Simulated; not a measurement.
## Group exchange: C4H8 + CH8O2Si2 → C3H8Si + C2H8O2Si

Species: C4H8 (1-butene) `C=CCC`, singlet; CH8O2Si2 `C[SiH](O)O[SiH3]`, singlet; C3H8Si (prop-2-enylsilane) `C=CC[SiH3]`, singlet; C2H8O2Si `CO[SiH](C)O`, singlet. The partners trade CH3 for SiH3: C–CH3 and O–SiH3 bonds give way to C–SiH3 and O–CH3.

Shapes, held fixed at every level: PBE0-D4/def2-TZVP. Flexible molecules stand in one conformer, not always the lowest. Programs: an electronic-structure code. Electronic energies: no zero-point or thermal term.

```json
{"level": "PBE-D4/def2-TZVPP", "kind": "GGA", "ΔE (kJ/mol)": "+155.8", "less CCSD(T)/CBS estimate": "-19.5"}
{"level": "B3LYP-D4/def2-TZVPP", "kind": "global hybrid", "ΔE (kJ/mol)": "+170.2", "less CCSD(T)/CBS estimate": "-5.1"}
{"level": "wB97M-V/def2-TZVPP", "kind": "range-separated hybrid", "ΔE (kJ/mol)": "+169.2", "less CCSD(T)/CBS estimate": "-6.1"}
{"level": "wB97X-V/def2-TZVPP", "kind": "range-separated hybrid", "ΔE (kJ/mol)": "+168.1", "less CCSD(T)/CBS estimate": "-7.2"}
{"level": "B2PLYP/def2-TZVPP", "kind": "double hybrid", "ΔE (kJ/mol)": "+175.5", "less CCSD(T)/CBS estimate": "+0.2"}
{"level": "CCSD(T)/def2-TZVPP", "kind": "coupled cluster or CI", "ΔE (kJ/mol)": "+173.1", "less CCSD(T)/CBS estimate": "-2.2"}
{"level": "CCSD/def2-TZVPP", "kind": "coupled cluster or CI", "ΔE (kJ/mol)": "+176.0", "less CCSD(T)/CBS estimate": "+0.7"}
{"level": "CCSD(T)/CBS estimate", "kind": "coupled cluster or CI", "ΔE (kJ/mol)": "+175.3", "less CCSD(T)/CBS estimate": "0.0"}
```

The highest level, CCSD(T)/CBS estimate, gives ΔE = +175.3 kJ/mol; the levels span +155.8 to +176.0. The column of differences is taken from that level and isn't an error. No measured value is set beside it here. The CBS estimate extrapolates MP2 from def2-TZVPP and def2-QZVPP and adds CCSD(T) − MP2 in the triple-zeta set, cores frozen.

Time and hardware: 25 of the runs behind this (inputs of 12 to 13 atoms) took 1.9 s to 2 min of wall time each (median 6 s), on 2 threads of AMD EPYC 7R13 (where recorded), plus one NVIDIA H100 GPU for 12 of the runs. Among them: PBE-D4/def2-TZVPP single point (4 runs, 12 to 13 atoms), 1.9 to 4.4 s each on 2 threads, plus one NVIDIA H100 GPU for 2 of the runs; PBE0-D4/def2-TZVP vibrational analysis (12 atoms), 1.8 min on 2 threads. The times give a sense of scale, and aren't a controlled comparison. Some hosts and some GPUs were shared, so the times are rough. The program was a development build.
